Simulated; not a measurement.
Isolated molecules relaxed with PBE0-D4/def2-TZVP; ΔE leaves out vibrations. CBS: MP2 limit from def2 TZ/QZ plus the TZ coupled-cluster correction, frozen cores. DFT in def2-TZVPP. B3LYP here is the variant with VWN-RPA as its local correlation; programs differ in this. One conformer a species, not always the lowest.

Reaction (substitution at a C–Si bond): `O[SiH2]C=S` + `CCS` → `CCSC=S` + `O[SiH3]`

`O[SiH2]C=S`:

```xyz
8

O    -0.986   -1.159    0.812
Si   -0.749    0.015   -0.300
C     1.051    0.562   -0.177
S     2.034   -0.126    0.902
H    -0.183   -1.352    1.316
H    -1.617    1.194   -0.045
H    -0.998   -0.479   -1.679
H     1.448    1.345   -0.829
```

`CCS`:

```xyz
9

C    -0.554    0.024    0.788
C     0.193    0.484   -0.446
S     0.547   -0.838   -1.634
H    -1.492   -0.464    0.517
H    -0.780    0.873    1.439
H     0.040   -0.690    1.362
H    -0.404    1.200   -1.017
H     1.126    0.987   -0.184
H     1.323   -1.577   -0.824
```

`CCSC=S`:

Cartesian coordinates in Å:
```
C 1.135 0.635 -0.639
C 0.753 -0.191 0.572
S -0.850 0.261 1.284
C -1.943 -0.484 0.196
S -3.554 -0.385 0.284
H 2.124 0.343 -1.001
H 1.160 1.699 -0.395
H 0.423 0.496 -1.454
H 1.464 -0.049 1.389
H 0.733 -1.260 0.349
H -1.447 -1.066 -0.586
```

`O[SiH3]`:

Cartesian coordinates in Å:
```
O -0.728 0.734 -0.758
Si 0.078 -0.317 0.223
H -0.273 1.531 -1.030
H 1.318 -0.830 -0.422
H -0.858 -1.437 0.474
H 0.463 0.320 1.512
```

(1) Is it downhill or uphill in electronic energy at CCSD(T)/CBS, and by how much? (An estimate is asked.)

(2) What do these levels give: PBE0-D4, B3LYP-D4, B3LYP, SCS-MP2/def2-TZVPP, HF/CBS(def2), CCSD/CBS(def2)? (Best estimate.)

Largest T1 diagnostic among the species: 0.015.

Results:

(1) The calculation gave: Uphill: ΔE = +7.5 kJ/mol.

(2) The calculation gave: PBE0-D4 -2.5, B3LYP-D4 -2.7, B3LYP -1.9, SCS-MP2/def2-TZVPP 2.7, HF/CBS(def2) 14.3, CCSD/CBS(def2) 11.9 kJ/mol.

From PBE to PBE0 (25 % exact exchange), in def2-TZVPP and without D4, ΔE moves by +7.1 kJ/mol. In def2-TZVPP, CCSD(T) changes the Hartree–Fock value by −6.2 kJ/mol (the triples alone add −4.4 kJ/mol) and MP2 changes it by −15.6 kJ/mol.

Wall times of runs on species here (6 to 11 atoms): PBE0-D4/def2-TZVPP single point (4 runs), 1 to 3.6 s each; B3LYP-D4/def2-TZVPP single point (4 runs), 1.2 to 6 s each; PBE0-D4/def2-TZVP relaxation (4 runs), 6 to 33 s each; PBE0-D4/def2-TZVP vibrational analysis (3 runs), 22 s to 2.2 min each; CCSD(T)/def2-TZVPP single point (4 runs), 5.5 s to 2.3 min each. They ran on 2 to 4 threads of Arm Neoverse V1 or Intel Xeon Platinum 8259CL (where recorded). Some hosts were shared with other jobs. The program was a development build.
